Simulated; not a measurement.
Family: H-ended zinc-blende AlAs [110] rods of face-fused cages. All species are isolated molecules in the gas phase. Each species was relaxed from one start; no search for lower structures was made at this level. All members: neutral, multiplicity 1. Level: PBE-D3(BJ)/def2-SVP.

```tsv
species	n (atoms other than H)	1/n	HOMO–LUMO gap (eV)
Al23As23H52 rod of 10 cages	46	0.0217	withheld
Al19As19H44 rod of 8 cages	38	0.0263	1.24
Al15As15H36 rod of 6 cages	30	0.0333	1.74
Al11As11H28 rod of 4 cages	22	0.0455	2.42
Al7As7H20 rod of 2 cages	14	0.0714	3.47
```

**Question.** Fit HOMO–LUMO gap = a + b·x to the 4 complete rows by least squares, with x = 1/n. Give a, b and the rms residual, and predict the withheld value.

**Answer.** Means of the 4 rows: x̄ = 0.044125, ȳ = 2.2175 eV. Σ(x − x̄)² = 0.0011807 and Σ(x − x̄)(y − ȳ) = 0.057033, so b = 48.304 and a = ȳ − b·x̄ = 0.086 eV. The rms residual is 0.098 eV. At x = 0.0217 the line gives 1.13 eV, outside the range of the fitted rows. The run for Al23As23H52 rod of 10 cages gave 0.85 eV, so the line is off by 0.28 eV, more than twice the rms residual.

Codes: unnamed code.
